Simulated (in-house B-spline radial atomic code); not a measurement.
Successive ionisation energies of protactinium; each step leads to the configuration of the next row (after the last: bare). Dirac energy differences include first-order Breit, QED and recoil terms. NIST's values go from ground level to ground level; the uncertainty of those that are theory runs from under 0.1 % in few-electron ions to several per cent in heavy many-electron ones. Computed with a B-spline radial code for spherical atoms: Dirac-Hartree-Fock, jj configuration that fills j = l - 1/2 first, finite nuclei.

A number in brackets counts the electrons of a j subshell.

| ion | configuration | ionisation energy (eV) | tabulated value (eV) | tabulated kind | computed minus tabulated (eV) | highest orbital | largest mean radius (bohr) |
| --- | --- | --- | --- | --- | --- | --- | --- |
| Pa74+ | [Ne] 3s2 3p1/2(2) 3p3/2(3) | 9623.9 | 9620 | tabulated theory | 4 | 3p3/2 | 0.14626 |
| Pa75+ | [Ne] 3s2 3p1/2(2) 3p3/2(2) | 9784.7 | 9790 | tabulated theory | -5 | 3p3/2 | 0.14568 |
| Pa76+ | [Ne] 3s2 3p1/2(2) 3p3/2(1) | 9946.6 | 9950 | tabulated theory | -3 | 3p3/2 | 0.1451 |
| Pa77+ | [Ne] 3s2 3p1/2(2) | 11095.7 | 11100 | tabulated theory | -4 | 3p1/2 | 0.13957 |
| Pa78+ | [Ne] 3s2 3p1/2(1) | 11284.6 | 11290 | tabulated theory | -5 | 3p1/2 | 0.13912 |
| Pa79+ | [Ne] 3s2 | 11659.6 | 11660 | tabulated theory | 0 | 3s1/2 | 0.13867 |
| Pa80+ | [Ne] 3s1 | ? | ? | tabulated theory | ? | ? | ? |
| Pa81+ | [He] 2s2 2p6 | 24657.2 | 24660 | tabulated theory | -3 | 2p3/2 | 0.056654 |
| Pa82+ | [He] 2s2 2p1/2(2) 2p3/2(3) | 25090.8 | 25080 | tabulated theory | 11 | 2p3/2 | 0.056464 |
| Pa83+ | [He] 2s2 2p1/2(2) 2p3/2(2) | 25527.8 | 25540 | tabulated theory | -12 | 2p3/2 | 0.056274 |
| Pa84+ | [He] 2s2 2p1/2(2) 2p3/2(1) | ? | ? | tabulated theory | ? | ? | ? |
| Pa85+ | [He] 2s2 2p1/2(2) | 30227.5 | 30230 | tabulated theory | -2 | 2p1/2 | 0.055897 |
| Pa86+ | [He] 2s2 2p1/2(1) | 30795.8 | 30800 | tabulated theory | -4 | 2p1/2 | 0.05566 |
| Pa87+ | [He] 2s2 | ? | ? | tabulated theory | ? | ? | ? |
| Pa88+ | [He] 2s1 | 31970.7 | 31971.6 | tabulated theory | -1 | 2s1/2 | 0.055215 |
| Pa89+ | 1s2 | 126296.9 | 126304.8 | tabulated theory | -8 | 1s1/2 | 0.013807 |
| Pa90+ | 1s1 | 128506.0 | 128507 | tabulated theory | -1 | 1s1/2 | 0.013734 |

Task: Fill in the row of Pa80+.

Result: ionisation energy (eV): 11836.2; tabulated value (eV): 11840; computed minus tabulated (eV): -4; highest orbital: 3s1/2; largest mean radius (bohr): 0.13819.

Task: Fill in the row of Pa84+.

Result: ionisation energy (eV): 25968.2; tabulated value (eV): 25970; computed minus tabulated (eV): -2; highest orbital: 2p3/2; largest mean radius (bohr): 0.056085.

Task: Fill in the row of Pa87+.

Result: ionisation energy (eV): 31516.7; tabulated value (eV): 31520; computed minus tabulated (eV): -3; highest orbital: 2s1/2; largest mean radius (bohr): 0.055425.

Task: Where is the largest jump?

Result: From Pa88+ to Pa89+, by a factor of 3.95 (31971 to 126300 eV); the highest orbital goes from 2s1/2 to 1s1/2.

Run times: 17 timed runs behind this took 0.11 to 0.43 s of wall time each (median 0.16 s), on one thread (processor not recorded).
